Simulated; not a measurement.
`[SH][GeH2][CH](Cl)Cl` + `C#N` → `N#[C][GeH2][SH]` + `ClCCl`  (formal exchange of groups at a Ge–C bond)

Isolated molecules relaxed with PBE0-D4/def2-TZVP; ΔE leaves out vibrations. CCSD(T)/CBS adds triple-zeta CCSD(T) − MP2 to the extrapolated MP2 energy (def2 sets, frozen cores). This one scheme is used for every species. DFT in def2-TZVPP. B3LYP here is the variant with VWN-RPA as its local correlation; programs differ in this. For Ge outer-core shells are correlated without core-valence functions, which leaves a few kJ/mol of doubt a bond. Scalar relativity is left out up to krypton. Each species was taken in one conformer, which may not be the lowest.

```csv
level,ΔE (kJ/mol),difference from CCSD(T)/CBS
PBE-D4,-35.7,-1.6
r2SCAN-D4,-39.2,-5.1
PBE0-D4,-39.2,-5.1
ωB97M-V,-38.8,-4.7
PBE0,-46.1,-12.0
B3LYP,-50.8,-16.7
HF/def2-TZVPP,-63.2,-29.1
MP2/def2-TZVPP,-36.2,-2.1
SCS-MP2/def2-TZVPP,-42.0,-7.9
CCSD(T)/def2-TZVPP,-39.9,-5.8
HF/def2-QZVPP,-63.6,-29.5
MP2/def2-QZVPP,-33.0,1.1
SCS-MP2/def2-QZVPP,-39.4,-5.3
HF/CBS(def2),-63.6,-29.5
MP2/CBS(def2),-30.4,3.7
CCSD/CBS(def2),-37.5,-3.4
CCSD(T)/CBS,-34.1,0
```

Largest T1 diagnostic among the species: 0.014.

The D4 term adds +12.4 kJ/mol with B3LYP and +6.9 kJ/mol with PBE0; it sums over pairs of atoms, weighted by their polarisabilities, and B3LYP, whose exchange is more repulsive, gets the larger term. In def2-TZVPP, CCSD(T) changes the Hartree–Fock value by +23.3 kJ/mol (the triples alone add +3.4 kJ/mol) and MP2 changes it by +26.9 kJ/mol.

CCSD(T)/CBS has its own doubt, a few kJ/mol and more with outer-core shells, so smaller differences from it don't rank the levels.

Wall-clock times of runs on species here (3 to 9 atoms): PBE-D4/def2-TZVPP single point (4 runs), 0.35 to 3.7 s each; B97M-V/def2-TZVPP single point (3 runs), 0.85 to 4.7 s each; PBE0-D4/def2-TZVP relaxation (4 runs), 1.3 to 60 s each; MP2/def2-QZVPP single point (2 runs), 13 to 35 s each. They ran on 2 to 4 threads of various Arm Neoverse and Intel Xeon processors (where recorded). Some hosts were shared, and the program was a development build.
